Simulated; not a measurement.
```yaml
crystal:
  periodic: [false, false, false]
  atoms:
    - {symbol: V, position_ang: [-0.327734, -0.332111, -0.186196]}
    - {symbol: N, position_ang: [0.005164, 0.013528, 1.960629]}
    - {symbol: H, position_ang: [-0.522498, -0.519251, 2.667039]}
    - {symbol: H, position_ang: [-0.161908, 1.014093, 2.176295]}
    - {symbol: H, position_ang: [1.007506, -0.140376, 2.178894]}
    - {symbol: N, position_ang: [-0.562159, -0.578790, -2.336239]}
    - {symbol: H, position_ang: [0.382654, -0.794552, -2.692335]}
    - {symbol: H, position_ang: [-0.776715, 0.364550, -2.696986]}
    - {symbol: H, position_ang: [-1.212141, -1.230622, -2.798131]}
    - {symbol: O, position_ang: [1.531537, -0.358659, -0.505549]}
    - {symbol: C, position_ang: [2.281841, 0.539639, 0.169994]}
    - {symbol: O, position_ang: [3.036424, 0.223524, 1.070102]}
    - {symbol: C, position_ang: [1.975571, 1.989676, -0.225775]}
    - {symbol: C, position_ang: [0.520145, 2.290894, 0.156421]}
    - {symbol: O, position_ang: [0.192747, 3.057478, 1.041833]}
    - {symbol: O, position_ang: [-0.368109, 1.525017, -0.514976]}
    - {symbol: H, position_ang: [2.098760, 2.105819, -1.321785]}
    - {symbol: H, position_ang: [2.650303, 2.673045, 0.316943]}
    - {symbol: N, position_ang: [-2.518900, -0.228532, 0.147684]}
    - {symbol: H, position_ang: [-2.897986, -0.499306, 1.067293]}
    - {symbol: H, position_ang: [-3.143370, -0.664638, -0.546692]}
    - {symbol: H, position_ang: [-2.673807, 0.790775, 0.070344]}
    - {symbol: N, position_ang: [-0.208757, -2.521286, 0.160768]}
    - {symbol: H, position_ang: [0.814548, -2.665274, 0.128757]}
    - {symbol: H, position_ang: [-0.604921, -3.149131, -0.554232]}
    - {symbol: H, position_ang: [-0.518196, -2.905509, 1.065901]}
basis:
  gaussian: {orbitals: 6-31G, final_grid: {core_spheres: 1, valence_spheres: 1, degree: 1}}
total_charge: 1
magnetization: {spin_polarized: true, initial_magnetization: 2}
hamiltonian: {xc: {name: r2SCAN}}
scf: {omitted_lower_state_checks: [starts]}
```

```sh
$ dft run in.yaml --threads 2 --pin off --events-out ev --progress --plain --max-ram 32768MiB --backend cuda --devices 0, --max-vram 18GiB
```

Output, abridged:

```
Functional definition: r2SCAN
2568 factors; their error is unknown
mean field evaluation 1: about -43123.2670 eV, gradient 9.7e1 eV
mean field evaluation 2: about -42833.8615 eV, gradient 3.0e2 eV
mean field evaluation 4: about -42670.8673 eV, gradient 3.4e2 eV
mean field evaluation 8: about -43032.4299 eV, gradient 1.2e2 eV
mean field evaluation 16: about -43154.4632 eV, gradient 7.5e-1 eV
mean field evaluation 32: about -43258.5223 eV, gradient 4.8e-1 eV
a density is far from that of the atoms, so the factors are made again for it
2266 factors; integrals over basis functions are off by at most 6.3e-5 eV
mean field evaluation 64: about -43261.2579 eV, gradient 1.1e-2 eV
mean field -43261.25789158 eV, -1589.8219039819 hartree, gradient 2.3e-5 eV, S^2 3.345412; 0 other end points of the search recorded, 0 dependent functions left out
reference -43261.25802594 eV, -1589.8219089195 hartree; 58, 56 occupied and 98, 100 virtual orbitals, 2266 factors
Total energy: -43261.25802594 eV, -1589.8219089195 hartree
Checks for a lower state left out: starts
```

In this input the integration grid is far too coarse. Self-consistency was reached. The result belongs to that input, not to the species as meant.

The 6-31G sets use Cartesian d functions. The charge 1 triplet is spin-contaminated (final ⟨S²⟩ up to 3.35, 2.00 for a pure state).

Cost: the run behind this (26 atoms in its input) needed 16 s of wall time on one NVIDIA H100 GPU, with 2 threads of AMD EPYC 7R13. The host and GPU were shared, so the time is rough. The program was a development build.
